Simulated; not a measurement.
Question: These are the eigenvalues of the occupied orbitals of an atom or ion with whole-number occupations (eV). Method: scalar-relativistic Kohn-Sham, BLYP, spin-polarised, spherical densities, finite nucleus; Fermi nuclear charge, rms radius of each element as measured or else 0.836 A^(1/3) + 0.57 fm; computed with a radial shooting solver on a logarithmic mesh with Libxc functionals.

| orbital | eigenvalue |
|---|---|
| 1s up | -115965.6 |
| 1s down | -115965.5 |
| 2s up | -21715.24 |
| 2s down | -21715.21 |
| 2p up | -18061.96 |
| 2p down | -18061.92 |
| 3s up | -5509.844 |
| 3s down | -5509.538 |
| 3p up | -4495.026 |
| 3p down | -4494.706 |
| 3d up | -3610.901 |
| 3d down | -3610.647 |
| 4s up | -1430.423 |
| 4s down | -1430.191 |
| 4p up | -1098.687 |
| 4p down | -1098.484 |
| 4d up | -763.7123 |
| 4d down | -763.4915 |
| 4f up | -408.6495 |
| 4f down | -408.3257 |
| 5s up | -345.8897 |
| 5s down | -344.8324 |
| 5p up | -243.4134 |
| 5p down | -242.0381 |
| 5d up | -135.3061 |
| 5d down | -133.5365 |
| 6s up | -83.7210 |
| 6s down | -81.3297 |
| 6p up | -58.0072 |
| 6p down | -55.8930 |
| 5f up | -38.9387 |

Which element is it, and in what charge state? The configuration may be excited. Open shells, if any, are filled with parallel spins first.

Answer: Z = 92, uranium, charge +4: U4+ in [Hg] 5f3 6p5. The list shows which subshells hold electrons but not how many an open one holds; the 1s level, -4261.7 hartree, gives Z - s = 92.3 by -(Z - s)^2/2, which with screening and relativity narrows Z to a few neighbours, and the depths of the outer levels then fix element, charge and occupations together.

Cost: the calculation behind this took 0.42 s of wall time on one thread (processor not recorded).
